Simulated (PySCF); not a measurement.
**Correlation energy of No⁹⁰⁺ (nobelium, charge +90)**

Starting occupation: [Ne] 3s2. Computed with PySCF 2.14 in an uncontracted even-tempered set (16 s from 15 bohr⁻², ratio 2.6; 15 p from 19 bohr⁻², ratio 2.6; 6 d from 20 bohr⁻², ratio 2.8; 4 f from 260 bohr⁻², ratio 2.8), with X2C-1e with screened-nucleus spin-orbit coupling, Gaussian nucleus. Frozen: 1s2; 10 electrons correlated; the 48 highest virtual spinors left out.

MP2 pair energies summed by pair of shells (mhartree):

```
       pair   energy  share (%)
3s1/2-3s1/2  -121.70       21.5
2p1/2-2p3/2  -114.23       20.2
2p3/2-2p3/2  -105.80       18.7
2p3/2-3s1/2   -60.32       10.7
2p3/2-2s1/2   -50.26        8.9
2p1/2-2s1/2   -32.45        5.7
2p1/2-2p1/2   -29.41        5.2
2p1/2-3s1/2   -23.04        4.1
2s1/2-2s1/2   -15.35        2.7
2s1/2-3s1/2   -12.18        2.2
```

Total MP2 correlation energy: -564.75 mhartree.

The virtual space was cut to 50 spinors, which keep -470.28 of the -564.75 mhartree of MP2 correlation.

| level | correlation energy (mhartree) |
| --- | --- |
| CCSD | -509.97 |
| (T) | -0.51 |
| CCSD(T) | -510.48 |

Diagnostics: T1 = 4.5e-05, largest double amplitude 0.073.

Question: Is a single reference adequate?

Answer: Mostly. T1 lies below 0.03, but a double amplitude of this size points to a near-degeneracy that CCSD handles and MP2 describes poorly.

The coupled-cluster values are those of the cut space; adding the MP2 remainder, -94.47 mhartree, estimates the full space.

At this charge the one-electron X2C treatment keeps the bare 1/r₁₂, with no two-electron picture change or Breit term. The effect here is smaller than on the frozen 1s shell.
